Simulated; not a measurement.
Consider the formal loss of a carbene: `C[Se][Ti]([OH])([F])[F]` → `[CH2]` (triplet) + `[OH][Ti]([F])([F])[SeH]`.

Isolated molecules relaxed with PBE0-D4/def2-TZVP; ΔE leaves out vibrations. CCSD(T)/CBS is the MP2 limit (def2-TZVPP, def2-QZVPP) plus CCSD(T) − MP2 in def2-TZVPP, frozen cores. This one scheme is used for every species. Functionals use def2-TZVPP. Triplets are unrestricted, without spin–orbit coupling. For Se, Ti outer-core shells are correlated without core-valence functions, which leaves a few kJ/mol of doubt a bond. Scalar relativity is left out up to krypton. Each species was taken in one conformer, which may not be the lowest.

CCSD(T)/CBS gives +103.3 kcal/mol.

(1) Another level gave +97.1 kcal/mol. Which?
A. PBE0-D4/def2-TZVPP
B. CCSD/def2-TZVPP
C. ωB97X-V/def2-TZVPP
D. PBE0/def2-TZVPP

Largest T1 diagnostic among the species: 0.023, so the coupled-cluster value is less sure than usual.

Answers

(1) B. CCSD/def2-TZVPP 97.1, ωB97X-V 104.6, PBE0 100.5, PBE0-D4 102.0 kcal/mol.

In def2-TZVPP, CCSD(T) changes the Hartree–Fock value by +34.5 kcal/mol (the triples alone add +3.3 kcal/mol) and MP2 changes it by +38.3 kcal/mol. From PBE to PBE0 (25 % exact exchange), in def2-TZVPP and without D4, ΔE moves by −2.6 kcal/mol. The D4 term adds +2.8 kcal/mol with B3LYP and +1.5 kcal/mol with PBE0; it sums over pairs of atoms, weighted by their polarisabilities, and B3LYP, whose exchange is more repulsive, gets the larger term.

B3LYP here is the variant with VWN-RPA as its local correlation; programs differ in this.

CCSD(T)/CBS has its own doubt, a few kJ/mol and more with outer-core shells, so smaller differences from it don't rank the levels.

Wall times of runs on species here (3 to 10 atoms): PBE0-D4/def2-TZVP vibrational analysis, 1.9 s on 2 threads; PBE0-D4/def2-TZVPP single point (3 runs), 0.5 to 6 s each on 2 threads, plus one NVIDIA H100 GPU for one of the runs; CCSD(T)/def2-QZVPP single point, 5.5 s on 2 threads; PBE0-D4/def2-TZVP relaxation (3 runs), 2.4 to 65 s each on 2 threads, plus one NVIDIA H100 GPU for 2 of the runs. The processor was AMD EPYC 7R13. The hosts and some GPUs were shared, so the times are rough. The program was a development build.
